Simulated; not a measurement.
Total energies of ZrCp2(ox) (C₁₂H₁₀O₄Zr) from the program at PBE0-D4/def2-TZVP, gas phase (1 Eh = 27.2114 eV = 2625.5 kJ/mol). The reference geometry is relaxed at PBE-D4/def2-SVP.

| state | geometry | energy (Eh) |
| --- | --- | --- |
| charge 0 singlet | reference | -810.88830 |
| charge 1 doublet | reference | -810.56400 |
| charge -1 doublet | reference | -810.93390 |
| charge -1 doublet | relaxed at PBE-D4/def2-SVP | -810.94223 |
| free Zr atom (triplet) | – | -46.88229 |
| free C atom (triplet) | – | -37.80537 |
| free H atom (doublet) | – | -0.50104 |
| free O atom (triplet) | – | -75.01860 |

In the def2 sets Zr takes a core potential; there is no spin–orbit coupling. Single mean-field runs in def2-TZVP are fitted with def2-universal-jkfit.

(1) Work out the vertical ionisation energy to the doublet.

(2) Work out the vertical electron affinity, to the doublet.

(3) Give the fundamental gap IE − EA, the Mulliken electronegativity (IE + EA)/2 and the hardness (IE − EA)/2.

(4) How much does the charge -1 doublet relax, and what is the adiabatic electron affinity?

(5) What is the binding energy per atom against free atoms?

(1) E(charge 1 doublet) − E(charge 0 singlet) = -810.56400 − (-810.88830) = 0.32430 Eh = 8.82 eV. For comparison, −ε of the highest occupied level is 7.26 eV at this level, 1.56 eV less.

(2) E(charge 0 singlet) − E(charge -1 doublet) = -810.88830 − (-810.93390) = 0.04560 Eh = 1.24 eV. The basis lacks diffuse functions, which makes affinities too small.

(3) From the values in Eh: IE − EA = 0.32430 − 0.04560 = 0.27870 Eh = 7.58 eV; (IE + EA)/2 = 5.03 eV; (IE − EA)/2 = 3.79 eV. The HOMO–LUMO gap of the same run is 4.76 eV, 2.82 eV smaller than the fundamental gap.

(4) Relaxation: -810.93390 − (-810.94223) = 0.00833 Eh = 0.23 eV. Adiabatic electron affinity: 0.05393 Eh = 1.47 eV, without zero-point energy. 

(5) Atoms: 1 × (-46.88229) + 12 × (-37.80537) + 10 × (-0.50104) + 4 × (-75.01860) = -805.63153 Eh. Binding: -805.63153 − (-810.88830) = 5.25677 Eh = 143.04 eV, or 5.30 eV for each of 27 atoms (no zero-point energy, no counterpoise term).

At PBE0-D4/def2-TZVP the highest occupied level of the charge -1 doublet lies above zero (up to 0.19 eV). By energy differences its removal costs 1.24 eV (vertical, to the charge 0 singlet, at PBE0-D4/def2-TZVP); self-interaction error and the lack of diffuse functions both raise the level.

Time and hardware: 4 timed runs behind this (PBE0-D4/def2-TZVP single point; inputs of 27 atoms) took 3.9 to 7 s of wall time each, on one NVIDIA H100 GPU, with 2 threads of AMD EPYC 7R13. Launch command: `dft run in.yaml --threads 2 --pin off --events-out ev --progress --plain --max-ram 22528MiB --backend cuda --devices 0, --max-vram 18GiB`. The hosts and some GPUs were shared with other jobs. The program was a development build.
